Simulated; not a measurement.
Reactions of ClGeH6NSi (`[NH2][GeH2][SiH2]Cl`).

Gas-phase electronic energies from the program, PBE0-D4/def2-TZVP geometries. CCSD(T)/CBS is the MP2 limit (def2-TZVPP, def2-QZVPP) plus CCSD(T) − MP2 in def2-TZVPP, frozen cores. This one scheme is used for every species. DFT in def2-TZVPP. def2 core potentials past Kr. For Br, Ge, Sn outer-core shells are correlated without core-valence functions, which leaves a few kJ/mol of doubt a bond. Scalar relativity is left out up to krypton. Each species was taken in one conformer, which may not be the lowest.

```
                                                                                   reaction  PBE0-D4 (kJ/mol)  ωB97M-V (kJ/mol)  MP2/CBS(def2) (kJ/mol)  r2SCAN-D4 (kJ/mol)  CCSD(T)/CBS(def2) (kJ/mol)
`[NH2][GeH2][SiH2]Cl` + `[CH3][SnH2][CH2]Cl` → `[CH3][SnH2][SiH2]Cl` + `[NH2][GeH2][CH2]Cl`               -26               -26                     -27                 -25                         -25
                    `[NH2][GeH2][SiH2]Cl` + `CCB(O)Br` → `[NH2][GeH2][SiH2]O` + `CCB(Cl)Br`                48                48                      44                  45                          47
                          `[NH2][GeH2][SiH2]Cl` + `C=C=N` → `C=C=N[SiH2]Cl` + `[NH2][GeH3]`               -52               -63                     -71                 -60                         -61
                    `[NH2][GeH2][SiH2]Cl` + `C[SiH2]O` → `C[SiH2]O[SiH2]Cl` + `[NH2][GeH3]`              -102              -118                    -120                -112                        -116
    `[NH2][GeH2][SiH2]Cl` + `F[SiH](F)[SiH3]` → `F[SiH]([SiH3])[SiH2]Cl` + `[NH2][GeH2][F]`                73                79                      84                  76                          82
                               `[NH2][GeH2][SiH2]Cl` + H₂O → `[NH2][GeH2][OH]` + `[SiH3]Cl`               -12               -27                     -25                 -23                         -22
                  `[NH2][GeH2][SiH2]Cl` + `BN[SiH3]` → `BN([SiH3])[SiH2]Cl` + `[NH2][GeH3]`               -33               -46                     -51                 -39                         -45
      `[NH2][GeH2][SiH2]Cl` + `BN[SiH2][SiH3]` → `BN([SiH2][SiH3])[SiH2]Cl` + `[NH2][GeH3]`               -37               -50                     -55                 -41                         -48
                              `[NH2][GeH2][SiH2]Cl` + `CCl` → `ClC[SiH2]Cl` + `[NH2][GeH3]`                19                 9                       9                  14                          12
     `[NH2][GeH2][SiH2]Cl` + `[AlH2][NH][SiH3]` → `[SiH3][NH][AlH][SiH2]Cl` + `[NH2][GeH3]`                 2                 9                      10                   5                           6
```

Largest T1 diagnostic: 0.015, for `C=C=N`.

Wall-clock times of runs on species here (3 to 15 atoms): PBE0-D4/def2-TZVPP single point (26 runs), 0.2 to 7.5 s each on 2 to 4 threads, plus one NVIDIA H100 GPU for one of the runs; B97M-V/def2-TZVPP single point (18 runs), 0.55 to 20 s each on 2 to 4 threads; wB97M-V/def2-TZVPP single point (26 runs), 0.55 to 25 s each on 2 to 4 threads, plus one NVIDIA H100 GPU for one of the runs; MP2/def2-QZVPP single point (20 runs), 6 to 46 s each on 2 to 4 threads, plus one NVIDIA H100 GPU for one of the runs; PBE0-D4/def2-TZVP relaxation (26 runs), 0.8 s to 3.2 min each on 2 to 4 threads, plus one NVIDIA H100 GPU for one of the runs; PBE0-D4/def2-TZVP vibrational analysis (18 runs), 0.8 s to 5.6 min each on 2 to 4 threads. They ran on various AMD EPYC, Arm Neoverse and Intel Xeon processors (where recorded). Some hosts and some GPUs were shared, and the program was a development build.
